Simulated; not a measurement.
## Molecular dynamics of Cl2FGeH

input.yaml

```yaml
crystal:
  periodic: [false, false, false]
  atoms:
    - { symbol: Ge, position_ang: [0.008147, 0.0, -0.055347] }
    - { symbol: F, position_ang: [-0.029105, 0.0, 1.696517] }
    - { symbol: H, position_ang: [1.477494, 0.0, -0.522501] }
    - { symbol: Cl, position_ang: [-1.043068, 1.767911, -0.716734] }
    - { symbol: Cl, position_ang: [-1.043068, -1.767911, -0.716734] }
basis:
  gaussian: { orbitals: def2-SVP }
hamiltonian:
  xc: revpbe
md:
  timestep: 0.5
  n_steps: 100
  ensemble: nve
  temperature: 1500.0
  initial_velocities: maxwell_boltzmann
  seed: 832248
```

Command:

```bash
$ dft run input.yaml --threads 1 --pin off --max-ram 2048MiB --backend cpu --events-out ev --progress --plain --runs-dir out
```

It starts from a relaxed structure.

Output, in part (one step line in 4, the closing report, with atoms numbered from 0):

```
md step     0: t =     0.00 fs  T =  1500.0 K  F+E_penalty+E_count = -84272.79594068 eV  E_kin = 0.581670 eV  conserved = -84272.21427069 eV  (26 SCF iters)
md step     4: t =     2.00 fs  T =  1336.7 K  F+E_penalty+E_count = -84272.73229414 eV  E_kin = 0.518336 eV  conserved = -84272.21395784 eV  (26 SCF iters)
md step     8: t =     4.00 fs  T =  1022.0 K  F+E_penalty+E_count = -84272.60986676 eV  E_kin = 0.396320 eV  conserved = -84272.21354628 eV  (25 SCF iters)
md step    12: t =     6.00 fs  T =   806.2 K  F+E_penalty+E_count = -84272.52611516 eV  E_kin = 0.312618 eV  conserved = -84272.21349689 eV  (26 SCF iters)
md step    16: t =     8.00 fs  T =   720.6 K  F+E_penalty+E_count = -84272.49326827 eV  E_kin = 0.279430 eV  conserved = -84272.21383796 eV  (26 SCF iters)
md step    20: t =    10.00 fs  T =   567.5 K  F+E_penalty+E_count = -84272.43419940 eV  E_kin = 0.220081 eV  conserved = -84272.21411790 eV  (27 SCF iters)
md step    24: t =    12.00 fs  T =   255.4 K  F+E_penalty+E_count = -84272.31238534 eV  E_kin = 0.099045 eV  conserved = -84272.21334004 eV  (26 SCF iters)
md step    28: t =    14.00 fs  T =   210.7 K  F+E_penalty+E_count = -84272.29488800 eV  E_kin = 0.081696 eV  conserved = -84272.21319171 eV  (27 SCF iters)
md step    32: t =    16.00 fs  T =   498.1 K  F+E_penalty+E_count = -84272.40726320 eV  E_kin = 0.193153 eV  conserved = -84272.21411039 eV  (26 SCF iters)
md step    36: t =    18.00 fs  T =   644.3 K  F+E_penalty+E_count = -84272.46378573 eV  E_kin = 0.249846 eV  conserved = -84272.21394014 eV  (26 SCF iters)
md step    40: t =    20.00 fs  T =   672.4 K  F+E_penalty+E_count = -84272.47426012 eV  E_kin = 0.260730 eV  conserved = -84272.21352996 eV  (26 SCF iters)
md step    44: t =    22.00 fs  T =   814.7 K  F+E_penalty+E_count = -84272.52944067 eV  E_kin = 0.315941 eV  conserved = -84272.21349988 eV  (26 SCF iters)
md step    48: t =    24.00 fs  T =  1091.4 K  F+E_penalty+E_count = -84272.63709731 eV  E_kin = 0.423222 eV  conserved = -84272.21387570 eV  (26 SCF iters)
md step    52: t =    26.00 fs  T =  1270.4 K  F+E_penalty+E_count = -84272.70694847 eV  E_kin = 0.492644 eV  conserved = -84272.21430471 eV  (26 SCF iters)
md step    56: t =    28.00 fs  T =  1126.5 K  F+E_penalty+E_count = -84272.65071545 eV  E_kin = 0.436832 eV  conserved = -84272.21388388 eV  (25 SCF iters)
md step    60: t =    30.00 fs  T =   879.8 K  F+E_penalty+E_count = -84272.55458878 eV  E_kin = 0.341162 eV  conserved = -84272.21342692 eV  (26 SCF iters)
md step    64: t =    32.00 fs  T =   752.8 K  F+E_penalty+E_count = -84272.50582268 eV  E_kin = 0.291938 eV  conserved = -84272.21388497 eV  (25 SCF iters)
md step    68: t =    34.00 fs  T =   554.1 K  F+E_penalty+E_count = -84272.42863093 eV  E_kin = 0.214883 eV  conserved = -84272.21374774 eV  (26 SCF iters)
md step    72: t =    36.00 fs  T =   331.8 K  F+E_penalty+E_count = -84272.34203996 eV  E_kin = 0.128677 eV  conserved = -84272.21336291 eV  (27 SCF iters)
md step    76: t =    38.00 fs  T =   301.2 K  F+E_penalty+E_count = -84272.33009798 eV  E_kin = 0.116797 eV  conserved = -84272.21330137 eV  (26 SCF iters)
md step    80: t =    40.00 fs  T =   499.3 K  F+E_penalty+E_count = -84272.40723281 eV  E_kin = 0.193611 eV  conserved = -84272.21362156 eV  (26 SCF iters)
md step    84: t =    42.00 fs  T =   736.1 K  F+E_penalty+E_count = -84272.49941769 eV  E_kin = 0.285461 eV  conserved = -84272.21395682 eV  (26 SCF iters)
md step    88: t =    44.00 fs  T =   849.1 K  F+E_penalty+E_count = -84272.54285819 eV  E_kin = 0.329261 eV  conserved = -84272.21359766 eV  (26 SCF iters)
md step    92: t =    46.00 fs  T =  1002.6 K  F+E_penalty+E_count = -84272.60240437 eV  E_kin = 0.388772 eV  conserved = -84272.21363242 eV  (26 SCF iters)
md step    96: t =    48.00 fs  T =  1159.0 K  F+E_penalty+E_count = -84272.66368560 eV  E_kin = 0.449448 eV  conserved = -84272.21423808 eV  (26 SCF iters)
md step   100: t =    50.00 fs  T =  1029.4 K  F+E_penalty+E_count = -84272.61317466 eV  E_kin = 0.399191 eV  conserved = -84272.21398373 eV  (27 SCF iters)
Total energy: -84272.61320858 eV, -3096.9614133863 hartree
Atom 0 at     0.016123    -0.052564    -0.072539 Å, force     0.035079     1.257775    -0.182252 eV/Å
Atom 1 at    -0.074800     0.142665     1.683612 Å, force     0.202456    -0.416288    -0.434935 eV/Å
Atom 2 at     1.521986    -0.160987    -0.621342 Å, force    -0.816555     0.195959     0.421884 eV/Å
Atom 3 at    -1.049573     1.865142    -0.657028 Å, force     0.633908    -1.172795     0.063703 eV/Å
Atom 4 at    -1.029680    -1.829328    -0.731491 Å, force    -0.054888     0.135349     0.131600 eV/Å
Dipole moment:     0.338026    -0.162942    -0.212032 e Å
```

The run went to its last step. The conserved energy stayed within 0.26 meV per atom of its start (net change 0.057 meV per atom), so the integration is sound. A run of 0.05 ps of so small a system gives no equilibrium averages.

The same pairs are bonded in the first frame and the last. Pairs count as bonded within 1.25 times the sum of covalent radii (0.12 Å more for H–H).

Last frame:

```xyz
5
Properties=species:S:1:pos:R:3
Ge 0.016 -0.053 -0.072
F -0.075 0.143 1.684
H 1.522 -0.161 -0.621
Cl -1.050 1.865 -0.657
Cl -1.030 -1.829 -0.732
```

Time of the run: 3.2 min on 1 thread of Arm Neoverse V2, on a shared host, peak memory 0.12 GiB.
